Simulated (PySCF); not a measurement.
Cl2Se, charge -1, doublet, at a GFN2-xTB geometry (a state made from the parent by changing its charge; the spin is typed, not shown lowest); B3LYP/def2-SVP, IEF-PCM(tetrahydrofuran) run with PySCF.

Input for PySCF:
```python
from pyscf import gto, scf, dft, solvent

mol = gto.M(
    atom='''
Se    0.144642    0.080171    0.831981
Cl    0.987355    1.256571   -0.745873
Cl   -1.276639   -1.416913   -0.918090
''',
    basis='def2-svp',
    charge=-1,
    spin=1,
    verbose=4,
)

mf = dft.UKS(mol)
mf.xc = 'b3lyp'
mf = mf.PCM()
mf.with_solvent.method = 'IEF-PCM'
mf.with_solvent.eps = 7.4257
mf.with_solvent.vdw_scale = 1.1
mf.kernel()
```

Write the output that PySCF gives for this input, abridged.


```
PySCF version 2.14.0

[INPUT] verbose = 4
[INPUT] num. atoms = 3
[INPUT] num. electrons = 69
[INPUT] charge = -1
[INPUT] spin (= nelec alpha-beta = 2S) = 1
[INPUT] symmetry False subgroup None
[INPUT] Mole.unit = angstrom
[INPUT] Symbol           X                Y                Z      unit          X                Y                Z       unit  Magmom
[INPUT]  1 Se     0.144642000000   0.080171000000   0.831981000000 AA    0.273333766109   0.151501233133   1.572216230842 Bohr   0.0
[INPUT]  2 Cl     0.987355000000   1.256571000000  -0.745873000000 AA    1.865830537720   2.374575046071  -1.409495693708 Bohr   0.0
[INPUT]  3 Cl    -1.276639000000  -1.416913000000  -0.918090000000 AA   -2.412498069939  -2.677577512336  -1.734938657702 Bohr   0.0

nuclear repulsion = 299.483752440942
number of shells = 28
number of NR pGTOs = 146
number of NR cGTOs = 68
basis = def2-svp
ecp = {}

******** <class 'pyscf.solvent._attach_solvent.PCMUKS'> ********
method = PCMUKS
initial guess = minao
damping factor = 0
level_shift factor = 0
DIIS = <class 'pyscf.scf.diis.CDIIS'>
diis_start_cycle = 1
diis_space = 8
diis_damp = 0
SCF conv_tol = 1e-09
SCF conv_tol_grad = None
SCF max_cycles = 50
direct_scf = True
direct_scf_tol = 1e-13
number electrons alpha = 35  beta = 34
XC library pyscf.dft.libxc version 7.1.2
    S. Lehtola, C. Steigemann, M. J. T. Oliveira, and M. A. L. Marques,  SoftwareX 7, 1–5 (2018)
XC functionals = b3lyp
    P. J. Stephens, F. J. Devlin, C. F. Chabalowski, and M. J. Frisch,  J. Phys. Chem. 98, 11623 (1994)
radial grids:
    Treutler-Ahlrichs [JCP 102, 346 (1995); DOI:10.1063/1.469408] (M4) radial grids

becke partition: Becke, JCP 88, 2547 (1988); DOI:10.1063/1.454033
pruning grids: <function nwchem_prune>
grids dens level: 3
symmetrized grids: False
atomic radii adjust function: <function treutler_atomic_radii_adjust>
small_rho_cutoff = 0
******** <class 'pyscf.solvent.pcm.PCM'> (In testing) ********

WARN: PCM is an experimental feature. It is still in testing.
Features and APIs may be changed in the future.

lebedev_order = 29 (302 grids per sphere)
eps = 7.4257
frozen = False
Set gradient conv threshold to 3.16228e-05
tot grids = 58184
PCM E_diel = -0.000692116906365649
Solvent Energy = -0.000692116906365649
init E= -3320.51568326447

PCM E_diel = -0.0931637604208844
Solvent Energy = -0.0931637604208844
cycle= 1 E= -3321.51941534709  delta_E=   -1  |g|= 0.284  |ddm|= 1.42
PCM E_diel = -0.0826367736351291
Solvent Energy = -0.0826367736351291
cycle= 2 E= -3321.51184829615  delta_E= 0.00757  |g|= 0.314  |ddm|= 0.806
PCM E_diel = -0.0854032809926374
Solvent Energy = -0.0854032809926374
cycle= 3 E= -3321.562456192  delta_E= -0.0506  |g|= 0.0411  |ddm|= 0.457
PCM E_diel = -0.0850921599703726
Solvent Energy = -0.0850921599703726
cycle= 4 E= -3321.56338477167  delta_E= -0.000929  |g|= 0.0151  |ddm|= 0.0837
PCM E_diel = -0.0848227903280368
Solvent Energy = -0.0848227903280368
cycle= 5 E= -3321.56345041453  delta_E= -6.56e-05  |g|= 0.00423  |ddm|= 0.0162
PCM E_diel = -0.0848755084874025
Solvent Energy = -0.0848755084874025
cycle= 6 E= -3321.56346083752  delta_E= -1.04e-05  |g|= 0.00109  |ddm|= 0.00687
PCM E_diel = -0.0848638515873351
Solvent Energy = -0.0848638515873351
cycle= 7 E= -3321.56346171764  delta_E= -8.8e-07  |g|= 0.000463  |ddm|= 0.00236
PCM E_diel = -0.0848580737392008
Solvent Energy = -0.0848580737392008
cycle= 8 E= -3321.56346189809  delta_E= -1.8e-07  |g|= 7.97e-05  |ddm|= 0.00112
PCM E_diel = -0.0848579703515693
Solvent Energy = -0.0848579703515693
cycle= 9 E= -3321.5634619069  delta_E= -8.81e-09  |g|= 2.19e-05  |ddm|= 0.000321
PCM E_diel = -0.0848575885910288
Solvent Energy = -0.0848575885910288
cycle= 10 E= -3321.56346190782  delta_E= -9.24e-10  |g|= 6.73e-06  |ddm|= 0.000114
PCM E_diel = -0.0848576911045817
Solvent Energy = -0.0848576911045817
Extra cycle  E= -3321.56346190793  delta_E= -1.04e-10  |g|= 4.73e-06  |ddm|= 4.05e-05
converged SCF energy = -3321.56346190793  <S^2> = 0.75220659  2S+1 = 2.0022054
```
